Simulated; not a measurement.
Species: U III. Configuration: [Rn] 5f3.5 7p0.5 (fractional occupations, a model configuration). All-electron calculation, scalar-relativistic Kohn-Sham, PBE, spin-polarised, spherical densities, point nucleus; open shells are filled with parallel spins first (spin-orbit coupling, left out, can overturn this in heavy ions). Program: a radial shooting solver on a logarithmic mesh with Libxc functionals.

Local quantities along the radius. ELF = 1/(1 + alpha^2) is the electron localisation function; alpha = (tau - tau_W)/tau_unif compares the Pauli kinetic energy density with that of the uniform gas (summed over spins); s = |grad rho|/(2 (3 pi^2)^(1/3) rho^(4/3)) is the reduced gradient. tau is taken from the large components.

r (bohr),ELF,alpha,s
0.001047,1.000,0.02115,0.9242
0.001442,0.999,0.02509,0.8029
0.001986,0.999,0.03130,0.7204
0.002735,0.998,0.04175,0.6707
0.003796,0.996,0.06143,0.6504
0.005228,0.990,0.1003,0.6592
0.007199,0.966,0.1881,0.6941
0.009994,0.854,0.4133,0.7402
0.01376,0.545,0.9142,0.7215
0.01895,0.336,1.406,0.5168
0.0261,0.479,1.043,0.2987
0.03623,0.723,0.6197,0.3202
0.0499,0.676,0.6925,0.4484
0.06872,0.375,1.290,0.4106
0.09539,0.511,0.9776,0.2024
0.1314,0.703,0.6503,0.3446
0.1809,0.365,1.318,0.4319
0.2491,0.508,0.9833,0.1521
0.3458,0.704,0.6484,0.3750
0.4763,0.349,1.365,0.5383
0.6559,0.544,0.9162,0.3109
0.9105,0.561,0.8852,0.5256
1.254,0.390,1.250,0.5318
1.727,0.610,0.7996,0.6417
2.378,0.431,1.150,1.253
3.301,0.044,4.679,2.158
4.546,0.080,3.382,1.867
6.26,0.113,2.803,3.861
8.69,0.009,10.22,13.27

On this mesh the ELF has minima near r = 0.019, 0.081, 0.21, 0.56, 1.3, 3.9 bohr, which separate the shells, and maxima near 0.043 (0.74), 0.13 (0.70), 0.35 (0.70), 0.77 (0.65), 1.7 (0.61), 5.3 (0.14).

The calculation behind this took 0.57 s (wall time) on one thread of Intel Xeon Platinum 8259CL. The host was shared with other jobs.
